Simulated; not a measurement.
Species: the iron ion Fe+. Configuration: [Ne] 3s2 3p4 3d6 4s1 4p2 (not the ground configuration). Method: Dirac Kohn-Sham, exchange-only B88, spin-unpolarised, spherical densities, point nucleus; open shells fill j = l - 1/2 first; computed with a radial shooting solver on a logarithmic mesh with Libxc functionals.

Radial electron density D(r) = 4 pi r^2 rho(r):

```
   r/bohr * D(r) (the largest magnitude, 34.6, reaches the edge; | marks zero)
 0.001935 |*
 0.002217 |*
  0.00254 | *
  0.00291 | *
 0.003308 | *
  0.00379 |  *
 0.004342 |   *
 0.004974 |    *
 0.005699 |     *
 0.006529 |       *
  0.00748 |         *
  0.00857 |           *
  0.00974 |             *
  0.01116 |                 *
  0.01278 |                    *
  0.01465 |                        *
  0.01678 |                            *
  0.01923 |                                 *
  0.02203 |                                     *
  0.02524 |                                         *
  0.02868 |                                             *
  0.03286 |                                               *
  0.03765 |                                                 *
  0.04313 |                                                 *
  0.04941 |                                               *
  0.05661 |                                             *
  0.06486 |                                          *
  0.07431 |                                       *
  0.08446 |                                     *
  0.09676 |                                      *
   0.1109 |                                        *
    0.127 |                                            *
   0.1455 |                                                 *
   0.1667 |                                                     *
    0.191 |                                                      *
   0.2188 |                                                    *
   0.2487 |                                              *
   0.2849 |                                      *
   0.3264 |                              *
    0.374 |                       *
   0.4285 |                    *
   0.4909 |                    *
   0.5624 |                      *
   0.6444 |                        *
   0.7323 |                       *
    0.839 |                    *
   0.9613 |                *
    1.101 |           *
    1.262 |       *
    1.446 |     *
    1.656 |   *
    1.897 |  *
    2.157 |  *
    2.471 | *
    2.831 | *
    3.243 |*
    3.715 |*
    4.257 *
    4.877 *
    5.587 *
     6.35 *
    7.275 *
    8.335 *
     9.55 *
```

D(r) has 3 maxima, at r = 0.0405, 0.188, 0.671 bohr, and minima at 0.0900, 0.453 bohr, inside which lie 2.13, 10.84 electrons.

Timing: the run behind this took 0.13 s of wall time on one thread (processor not recorded).
